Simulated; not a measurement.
Reactions of C$_{5}$H$_{9}$NO (`COC(C)(C)C#N`).

Isolated molecules relaxed with PBE0-D4/def2-TZVP; ΔE leaves out vibrations. CBS: MP2 limit from def2 TZ/QZ plus the TZ coupled-cluster correction, frozen cores. This one scheme is used for every species, atoms too. Functionals use def2-TZVPP. Open shells (•) are unrestricted, without spin–orbit coupling. Spin–orbit coupling would lower the free atoms: a little for C, O. Each species was taken in one conformer, which may not be the lowest.

```json
{"reaction": "`COC(C)(C)C#N` + CH₄ → `CC(C)(C)C#N` + CH₃OH", "MP2/CBS(def2) (eV)": "-0.29", "ωB97M-V (eV)": "-0.19", "ωB97X-V (eV)": "-0.18", "PBE-D4 (eV)": "-0.18", "CCSD(T)/CBS(def2) (eV)": "-0.24"}
{"reaction": "`COC(C)(C)C#N` → N-methylpyrrolidone", "MP2/CBS(def2) (eV)": "-1.15", "ωB97M-V (eV)": "-1.26", "ωB97X-V (eV)": "-1.37", "PBE-D4 (eV)": "-1.53", "CCSD(T)/CBS(def2) (eV)": "-1.12"}
{"reaction": "`COC(C)(C)C#N` + H₂ → `CC(C)C#N` + CH₃OH", "MP2/CBS(def2) (eV)": "-0.84", "ωB97M-V (eV)": "-0.83", "ωB97X-V (eV)": "-0.83", "PBE-D4 (eV)": "-0.83", "CCSD(T)/CBS(def2) (eV)": "-0.85"}
{"reaction": "`COC(C)(C)C#N` → 5 C• + 9 H• + N• + O•", "MP2/CBS(def2) (eV)": "70.22", "ωB97M-V (eV)": "69.13", "ωB97X-V (eV)": "69.01", "PBE-D4 (eV)": "70.85", "CCSD(T)/CBS(def2) (eV)": "68.84"}
{"reaction": "`COC(C)(C)C#N` + CH₄ → `COC(C)(C)C` + `C#N`", "MP2/CBS(def2) (eV)": "0.34", "ωB97M-V (eV)": "0.34", "ωB97X-V (eV)": "0.36", "PBE-D4 (eV)": "0.41", "CCSD(T)/CBS(def2) (eV)": "0.31"}
{"reaction": "`COC(C)(C)C#N` + `CCOC` → `COCCC#N` + `COC(C)C`", "MP2/CBS(def2) (eV)": "0.11", "ωB97M-V (eV)": "0.07", "ωB97X-V (eV)": "0.06", "PBE-D4 (eV)": "0.04", "CCSD(T)/CBS(def2) (eV)": "0.09"}
{"reaction": "`COC(C)(C)C#N` + H₂ → `COC(C)C` + `C#N`", "MP2/CBS(def2) (eV)": "-0.22", "ωB97M-V (eV)": "-0.29", "ωB97X-V (eV)": "-0.28", "PBE-D4 (eV)": "-0.23", "CCSD(T)/CBS(def2) (eV)": "-0.30"}
{"reaction": "`COC(C)(C)C#N` + silanol → `N#CO[SiH3]` + `COC(C)C`", "MP2/CBS(def2) (eV)": "0.86", "ωB97M-V (eV)": "0.73", "ωB97X-V (eV)": "0.68", "PBE-D4 (eV)": "0.59", "CCSD(T)/CBS(def2) (eV)": "0.80"}
```

Largest T1 diagnostic: 0.014, for `C#N`.

Wall-clock times of runs on species here (2 to 18 atoms): PBE-D4/def2-TZVPP single point (14 runs), 0.1 to 9.5 s each on 2 to 4 threads, plus one NVIDIA H100 GPU for 4 of the runs; PBE0-D4/def2-TZVP vibrational analysis (12 runs), 0.15 s to 5.7 min each on 2 to 4 threads, plus one NVIDIA H100 GPU for 3 of the runs. They ran on various AMD EPYC, Arm Neoverse and Intel Xeon processors (where recorded). Some hosts and some GPUs were shared, so the times are rough. The program was a development build.
